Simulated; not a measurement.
Geometry optimisation, RKS B3LYP-D4/STO-3G.

Input file:

```yaml
crystal:
  periodic: [false, false, false]
  atoms:
    - { symbol: B, position_ang: [-1.3613, -2.1267, 0.9469] }
    - { symbol: Al, position_ang: [0.4175, -1.3615, 1.5548] }
    - { symbol: Si, position_ang: [1.8655, -0.3989, -0.0327] }
    - { symbol: C, position_ang: [1.2204, 1.1179, -0.8322] }
    - { symbol: S, position_ang: [-0.2847, 0.6026, -1.8638] }
    - { symbol: C, position_ang: [-1.5529, 1.4066, -0.7958] }
    - { symbol: H, position_ang: [-2.1245, -2.562, 1.7213] }
    - { symbol: H, position_ang: [-1.6825, -1.9779, -0.2075] }
    - { symbol: H, position_ang: [0.8502, -1.4479, 3.1332] }
    - { symbol: H, position_ang: [3.134, -0.0033, 0.6997] }
    - { symbol: H, position_ang: [2.2141, -1.3964, -1.0288] }
    - { symbol: H, position_ang: [1.9284, 1.5689, -1.4768] }
    - { symbol: H, position_ang: [0.8309, 1.8757, -0.0631] }
    - { symbol: H, position_ang: [-2.5827, 1.1693, -1.1859] }
    - { symbol: H, position_ang: [-1.4892, 0.9849, 0.2457] }
    - { symbol: H, position_ang: [-1.4063, 2.5261, -0.7708] }
basis:
  gaussian: { orbitals: STO-3G }
hamiltonian:
  xc: b3lyp
  dispersion: d4
relax:
  f_tol: 0.02
  max_steps: 40
```

Launched with:

```bash
$ dft run input.yaml --threads 1 --pin off --max-ram 2048MiB --backend cpu --events-out ev --progress --plain --runs-dir out
```

**Question.** Where does it end, and by what steps?

**Answer.** The run converged. Limits of this set-up: minimal basis. After 32 steps the energy has fallen by 1.033 eV; H7 moved furthest, 1.89 Å.

```
step  energy less start (eV)  largest force component (eV/Å)  accepted
   0                  0.0000                           3.326       yes
   2                 -0.6132                           0.561       yes
   4                 -0.6763                           0.316       yes
   6                 -0.7096                           0.225       yes
   8                 -0.7551                           0.353       yes
  10                 -0.7489                           0.832        no
  12                 -0.7977                           0.290       yes
  14                 -0.8451                           0.342       yes
  16                 -0.8951                           0.251       yes
  18                 -0.9136                           0.170       yes
  20                 -0.9387                           0.235       yes
  22                 -0.9797                           0.225       yes
  24                 -0.9985                           0.344       yes
  26                 -1.0137                           0.330       yes
  28                 -1.0315                           0.098       yes
  30                 -1.0332                           0.040       yes
  32                 -1.0335                           0.009       yes
```

```xyz
16
Properties=species:S:1:pos:R:3
B -1.550 -1.347 1.147
Al 0.452 -1.494 1.326
Si 1.928 -0.198 0.110
C 1.191 1.256 -0.872
S -0.167 0.837 -2.049
C -1.520 0.764 -0.852
H -2.196 -0.675 1.861
H -2.178 -2.052 0.447
H 1.061 -2.478 2.292
H 2.958 0.402 0.939
H 2.652 -0.987 -0.869
H 1.982 1.712 -1.489
H 0.835 2.052 -0.198
H -2.470 0.594 -1.380
H -1.390 -0.087 -0.126
H -1.610 1.680 -0.243
```

Whether the end is a true minimum wasn't checked by a vibrational analysis.

Run time: 2.5 min on 1 thread of Arm Neoverse V2, with other jobs on the host, peak memory 0.19 GiB.
